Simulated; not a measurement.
Isolated molecules relaxed with PBE0-D4/def2-TZVP; ΔE leaves out vibrations. CBS: MP2 limit from def2 TZ/QZ plus the TZ coupled-cluster correction, frozen cores. DFT in def2-TZVPP. B3LYP here is the variant with VWN-RPA as its local correlation; programs differ in this. For Ga, Ge outer-core shells are correlated without core-valence functions, which leaves a few kJ/mol of doubt a bond. Scalar relativity is left out up to krypton. One conformer a species, not always the lowest.

Consider the formal exchange of groups at the Si–Ga bond: `C[SiH2][GaH][Cl]` + `[SH][GeH3]` → `C[SiH2][GeH2][SH]` + `[Cl][GaH2]`.

Problem. Is it downhill or uphill in electronic energy at CCSD(T)/CBS, and by how much? (Estimate.)

Solution. The program gave: Nearly level: ΔE = -2.2 kJ/mol.

Problem. What do these levels give: r2SCAN-D4, B2PLYP, PBE, r2SCAN, PBE0, B3LYP, HF/def2-TZVPP, MP2/def2-TZVPP, SCS-MP2/def2-TZVPP, HF/def2-QZVPP, MP2/CBS(def2), CCSD/CBS(def2)? (An estimate is asked.)

Solution. The program gave: r2SCAN-D4 -2.7, B2PLYP -0.4, PBE 1.4, r2SCAN -1.8, PBE0 0.3, B3LYP 2.4, HF/def2-TZVPP 0.9, MP2/def2-TZVPP -4.9, SCS-MP2/def2-TZVPP -3.0, HF/def2-QZVPP 0.9, MP2/CBS(def2) -5.0, CCSD/CBS(def2) -1.5 kJ/mol.

Largest T1 diagnostic among the species: 0.012.

The D4 term adds −3.8 kJ/mol with B3LYP and −2.3 kJ/mol with PBE0; it sums over pairs of atoms, weighted by their polarisabilities, and B3LYP, whose exchange is more repulsive, gets the larger term.

Wall-clock times of runs on species here (4 to 12 atoms): PBE0-D4/def2-TZVPP single point (4 runs), 0.6 to 6 s each; CCSD(T)/def2-TZVPP single point (4 runs), 1.4 s to 6.2 min each. They ran on 2 to 4 threads of various Arm Neoverse and Intel Xeon processors (where recorded). Some hosts were shared with other jobs. The program was a development build.
